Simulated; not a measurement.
**Molecular dynamics of FGeH₃O**

Input file:

```yaml
crystal:
  periodic: [false, false, false]
  atoms:
    - { symbol: Ge, position_ang: [-0.216674, -0.037021, 0.337874] }
    - { symbol: H, position_ang: [0.88261, -0.001867, 1.54242] }
    - { symbol: O, position_ang: [1.772771, -0.030296, 0.433716] }
    - { symbol: H, position_ang: [2.21268, -0.884458, 0.275593] }
    - { symbol: F, position_ang: [-0.538096, 1.350435, -0.684862] }
    - { symbol: H, position_ang: [-0.590093, -1.242796, -0.585541] }
basis:
  gaussian: { orbitals: def2-SVP }
hamiltonian:
  xc: b3lyp
  dispersion: d4
md:
  timestep: 0.5
  n_steps: 200
  ensemble: nve
  temperature: 100.0
  initial_velocities: maxwell_boltzmann
  seed: 5191
```

Run as:

```bash
$ dft run input.yaml --threads 1 --pin off --max-ram 2048MiB --backend cpu --events-out ev --progress --plain --runs-dir out
```

It starts at the highest image of a converged band. Of that band: Neighbouring images differ by up to 1.4 eV, so the band resolves the path poorly. A vibrational analysis at the climbing image gives one clearly imaginary mode, 1403i cm⁻¹: a first-order saddle point.

Output, in part (step lines, the closing report, with atoms numbered from 0):

```
md step     0: t =     0.00 fs  T =   100.0 K  F+E_penalty+E_count = -61320.26888023 eV  E_kin = 0.051704 eV  conserved = -61320.21717623 eV  (27 SCF iters)
md step     1: t =     0.50 fs  T =    96.2 K  F+E_penalty+E_count = -61320.26688157 eV  E_kin = 0.049727 eV  conserved = -61320.21715455 eV  (27 SCF iters)
md step     2: t =     1.00 fs  T =    85.9 K  F+E_penalty+E_count = -61320.26150421 eV  E_kin = 0.044434 eV  conserved = -61320.21707002 eV  (27 SCF iters)
md step     3: t =     1.50 fs  T =    71.8 K  F+E_penalty+E_count = -61320.25409515 eV  E_kin = 0.037138 eV  conserved = -61320.21695715 eV  (27 SCF iters)
md step     4: t =     2.00 fs  T =    57.2 K  F+E_penalty+E_count = -61320.24644237 eV  E_kin = 0.029582 eV  conserved = -61320.21686079 eV  (27 SCF iters)
md step     5: t =     2.50 fs  T =    45.0 K  F+E_penalty+E_count = -61320.24007253 eV  E_kin = 0.023258 eV  conserved = -61320.21681471 eV  (25 SCF iters)
md step     6: t =     3.00 fs  T =    36.6 K  F+E_penalty+E_count = -61320.23573533 eV  E_kin = 0.018915 eV  conserved = -61320.21682056 eV  (24 SCF iters)
md step     7: t =     3.50 fs  T =    32.0 K  F+E_penalty+E_count = -61320.23337160 eV  E_kin = 0.016520 eV  conserved = -61320.21685137 eV  (24 SCF iters)
[... lines left out ...]
Total energy: -61321.53657853 eV, -2253.5249040308 hartree
Atom 0 at    -0.176828    -0.032026     0.377710 Å, force     0.059941     1.750538     1.028372 eV/Å
Atom 1 at    -0.875526     0.599524     1.848826 Å, force     0.750422    -1.090156    -1.849152 eV/Å
Atom 2 at     1.583103    -0.164523     0.282030 Å, force     1.375805     1.010626     0.319281 eV/Å
Atom 3 at     2.043207     0.619867    -0.054640 Å, force     0.066753     0.075689     0.332737 eV/Å
Atom 4 at    -0.464705     1.340775    -0.727008 Å, force    -0.254136    -0.853284     0.356606 eV/Å
Atom 5 at     0.093658    -1.395885    -0.230121 Å, force    -1.998784    -0.893412    -0.187844 eV/Å
Dipole moment:    -0.120905    -0.112968     0.166385 e Å
```

The steps, from the saved trajectory:

```tsv
time (fs)	T (K)	potential energy less start (eV)	conserved less start (meV/atom)
0	100	0.000	0.00
3	37	0.033	0.06
6	50	0.026	0.06
9	148	-0.025	0.02
12	269	-0.087	0.11
15	866	-0.395	0.17
18	2268	-1.121	0.03
21	3863	-1.947	-0.29
24	4149	-2.095	-0.28
27	3221	-1.614	-0.09
30	2287	-1.131	-0.01
33	1820	-0.889	-0.02
36	1596	-0.775	-0.27
39	1168	-0.550	0.30
42	2434	-1.210	-0.52
45	2516	-1.250	-0.12
48	2388	-1.183	-0.02
51	2915	-1.456	-0.05
54	3718	-1.873	-0.44
57	2973	-1.485	0.03
60	2230	-1.102	-0.16
63	1611	-0.781	0.07
66	1581	-0.766	0.02
69	2073	-1.021	-0.14
72	2129	-1.049	-0.03
75	2216	-1.095	-0.14
78	2246	-1.110	-0.02
81	2519	-1.250	0.06
84	3432	-1.723	-0.14
87	3838	-1.936	-0.55
90	2475	-1.227	0.22
93	2276	-1.127	-0.32
96	1989	-0.977	0.01
99	2305	-1.140	-0.03
```

All steps were run. The conserved energy stayed within 0.58 meV per atom of its start (net change -0.096 meV per atom), so the integration is sound. The kinetic energy rose, since the run started high on the potential surface and went downhill. A run of 0.1 ps of so small a system gives no equilibrium averages. The orbitals stay closed-shell, which can raise the energy where a bond breaks towards radicals; this wasn't checked here.

Between its relaxed ends the band would form H2–O3 and break Ge1–H2. These pairs go: H2–O3 1.42 → 3.01 Å, Ge1–H2 1.63 → 1.75 Å. In the last frame they stand as before the step (other bonds may differ from the relaxed reactants and products). It ends as one piece, FGeH3O. Pairs count as bonded within 1.25 times the sum of covalent radii (0.12 Å more for H–H).

Last frame:

```xyz
6
Properties=species:S:1:pos:R:3
Ge -0.177 -0.032 0.378
H -0.875 0.600 1.849
O 1.583 -0.165 0.282
H 2.043 0.620 -0.055
F -0.465 1.341 -0.727
H 0.094 -1.396 -0.230
```

Time of the run: 6.5 min on 1 thread of Arm Neoverse V2, on a shared host, peak memory 0.14 GiB.
